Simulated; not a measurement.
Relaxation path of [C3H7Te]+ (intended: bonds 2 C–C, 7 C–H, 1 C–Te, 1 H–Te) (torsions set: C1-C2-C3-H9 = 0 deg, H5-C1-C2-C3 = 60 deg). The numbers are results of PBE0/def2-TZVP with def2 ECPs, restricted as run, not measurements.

```xyz
11

C     -1.0655    -0.7456     0.2073
C     -0.1500     0.4007    -0.0397
C      1.3089     0.1179    -0.0570
Te    -0.8370     2.4072     0.3128
H     -0.8494    -1.1904     1.1809
H     -0.8919    -1.5375    -0.5265
H     -2.1178    -0.4649     0.1800
H     -0.4695     0.9556    -1.0307
H      1.4784    -0.9469     0.1250
H      1.7309     0.3215    -1.0456
H      1.8631     0.6824     0.6935
```
Charge +1, spin multiplicity 1.

Energy above the end point at the optimiser's evaluations (trial steps that it rejected included):

| evaluation | kcal/mol |
|---|---|
| 1 | 4.64 |
| 3 | 2.24 |
| 4 | 2.09 |
| 6 | 2.04 |
| 8 | 2.03 |
| 10 | 1.70 |
| 11 | 1.10 |
| 13 | 0.10 |
| 15 | 0.02 |
| 17 | 0.02 |
| 18 | 0.00 |
| 20 | 0.00 |

Distances along the way (Å):

```tsv
evaluation	Te4–H8	C2–H8	C2–Te4
1	2.01	1.18	2.15
4	1.90	1.27	2.06
8	1.88	1.30	2.07
12	1.89	1.29	2.06
16	1.90	1.28	2.07
20	1.90	1.28	2.07
```

Outcome: the intended bonds are there; minimum (Cs). On the way the run lingered on a plateau 2.09 kcal/mol above its end. Another start of this set ends 31.5 kcal/mol lower at this level (C[C+](C)[TeH]).
